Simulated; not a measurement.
Ionisation ladder of americium, from Am I to Am XXII. Each ion is in the ground configuration listed by NIST, and IE = E(next ion) - E(this ion). All-electron calculation, scalar-relativistic Kohn-Sham, PBE, spin-polarised, spherical densities, finite nucleus; open shells are filled with parallel spins first (spin-orbit coupling, left out, can overturn this in heavy ions); Fermi nuclear charge, rms radius 5.9048 fm. Program: a radial shooting solver on a logarithmic mesh with Libxc functionals.

species	configuration	E (hartree)	IE, Delta-SCF (eV)	<r> HOMO (bohr)	IE, NIST (eV)	kind	error (eV)
Am I	[Rn] 5f7 7s2	-30366.3261	5.818	4.23	5.974	exp.	-0.156
Am II	[Rn] 5f7 7s1	-30366.1123	12.232	3.67	11.7	semi-emp.	+0.532
Am III	[Rn] 5f7	-30365.6628	24.034	1.30	21.7	semi-emp.	+2.334
Am IV	[Rn] 5f6	-30364.7796	38.384	1.23	36.8	semi-emp.	+1.584
Am V	[Rn] 5f5	-30363.3690	54.063	1.18	50	theory	+4.063
Am VI	[Rn] 5f4	-30361.3822	70.866	1.13	68	theory	+2.966
Am VII	[Rn] 5f3	-30358.7779	97.301	1.10	95	theory	+2.301
Am VIII	[Hg] 5f3 6p5	-30355.2022	110.95	1.08	110	theory	+1.0
Am IX	[Hg] 5f3 6p4	-30351.1247	124.77	1.06	125	theory	-0.2
Am X	[Hg] 5f3 6p3	-30346.5395	144.39	1.05	141	theory	+3.4
Am XI	[Hg] 5f3 6p2	-30341.2332	155.84	1.03	163	theory	-7.2
Am XII	[Hg] 5f2 6p2	-30335.5061	176.84	1.01	184	theory	-7.2
Am XIII	[Hg] 5f1 6p2	-30329.0075	198.52	1.38	206	theory	-7.5
Am XIV	[Hg] 6p2	-30321.7121	213.35	1.36	225	theory	-11.7
Am XV	[Hg] 6p1	-30313.8717	229.34	1.34	242	theory	-12.7
Am XVI	[Hg]	-30305.4436	289.21	1.18	284	theory	+5.2
Am XVII	[Xe] 4f14 5d10 6s1	-30294.8152	309.30	1.17	305	theory	+4.3
Am XVIII	[Xe] 4f14 5d10	-30283.4486	429.77	0.773	424	theory	+5.8
Am XIX	[Xe] 4f14 5d9	-30267.6548	457.99	0.765	451	theory	+7.0
Am XX	[Xe] 4f14 5d8	-30250.8238	486.52	0.758	481	theory	+5.5
Am XXI	[Xe] 4f14 5d7	-30232.9445	515.32	0.750	511	theory	+4.3
Am XXII	[Xe] 4f14 5d6	-30214.0067	544.34	0.743	541	theory	+3.3

Reference values: NIST Atomic Spectra Database (exp. = measured, semi-emp. = semi-empirical, theory = theoretical value adopted there). Errors are taken from the NIST values before rounding. The ionisation energy per charge of the ion left behind rises most, in proportion, at Am XVIII ([Xe] 4f14 5d10), from 18.194 to 23.876 eV. Against the entries that are not theoretical the mean signed error is +4.2 % and the largest +10.8 %. Open shells are spherical and high-spin; term and fine-structure splittings are not resolved. Spin-orbit splitting is averaged out at the scalar-relativistic level.

Timing: 23 timed runs behind this needed 0.28 to 4 s of wall time each (median 0.33 s), on one thread (processor not recorded).
